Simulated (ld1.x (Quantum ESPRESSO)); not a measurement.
## Sr: excitation energies, all-electron against TM

```json
{"Element": "strontium (Sr)", "Generator": "ld1.x (Quantum ESPRESSO) 7.5", "Type": "norm-conserving Troullier–Martins (Kleinman–Bylander form)", "Functional": "PBE", "Relativity": "scalar-relativistic", "Frozen core": "[Ar] 3d10", "Valence charge": "10", "Reference configuration": "4s2 4p6 4d0 5s2 5p0", "Partial waves": "4s (bound): rc 1.80 bohr; 4p (bound): rc 1.35 bohr; 4d (bound, empty): rc 3.20 bohr", "Local potential": "all-electron potential smoothed inside 2.85 bohr (lloc = -1)", "Core correction": "Bessel-smoothed model core inside 1.25 bohr"}
```

Occupied shells without a wave of their own: 5s. They enter only through the test configuration that unscreens the potential, and ld1.x also counts them in the model core charge.

Energies are relative to the spin-unpolarised reference configuration 4s2 4p6 4d0 5s2 5p0; without spin polarisation the order of configurations can differ from experiment.

ld1.x takes every shell without a wave as core, so the model core holds the 5s electrons as well and exchange and correlation see them twice. This cancels in the reference configuration, but the file is broken for other ones, and its errors say nothing about a proper core correction.

| valence configuration | charge | ΔE all-electron (eV) | error AE − PS (meV) |
| --- | --- | --- | --- |
| 4s2 4p6 4d0 5s1 5p0 | +1 | 5.885 | -1619 |
| 4s2 4p6 4d0 5s0 5p0 | +2 | 16.892 | -4957 |
| 4s2 4p6 4d0 5s1.5 5p0 | +0.5 | 2.339 | -644 |
| 4s2 4p6 4d0 5s0 5p2 | 0 | 4.707 | -3098 |
| 4s2 4p6 4d0.5 5s1.5 5p0 | 0 | 1.146 | -496 |
| 4s1 4p6 4d0 5s2 5p0 | +1 | 47.022 | +598 |
| 4s2 4p5 4d0 5s2 5p0 | +1 | 28.309 | +354 |

Levels in the configuration 4s1 4p6 4d0 5s2 5p0:

```json
{"level": "4s", "all-electron (eV)": "-53.433", "pseudo (eV)": "-52.156"}
{"level": "4p", "all-electron (eV)": "-34.666", "pseudo (eV)": "-33.618"}
{"level": "5s", "all-electron (eV)": "-10.056", "pseudo (eV)": "-12.224"}
```

These tests converged, but a pseudo level misses the all-electron one widely, so the file describes the atom poorly there or has found another state: 4s2 4p6 4d0 5s1 5p0: 5s by 2.3 eV; 4s2 4p6 4d0 5s0 5p0: 4p by 3.0 eV; 4s2 4p6 4d0 5s1.5 5p0: 5s by 1.6 eV; 4s2 4p6 4d0 5s0 5p2: 4p by 2.1 eV; 4s2 4p6 4d0.5 5s1.5 5p0: 5s by 1.2 eV; 4s1 4p6 4d0 5s2 5p0: 5s by 2.2 eV (a node warning on the way); 4s2 4p5 4d0 5s2 5p0: 5s by 2.0 eV.

The potential misses its own reference levels by up to 1.0 eV, so it is not fit for use.

Run time: the calculation behind this needed 1.9 s (wall time) on one thread (processor not recorded).
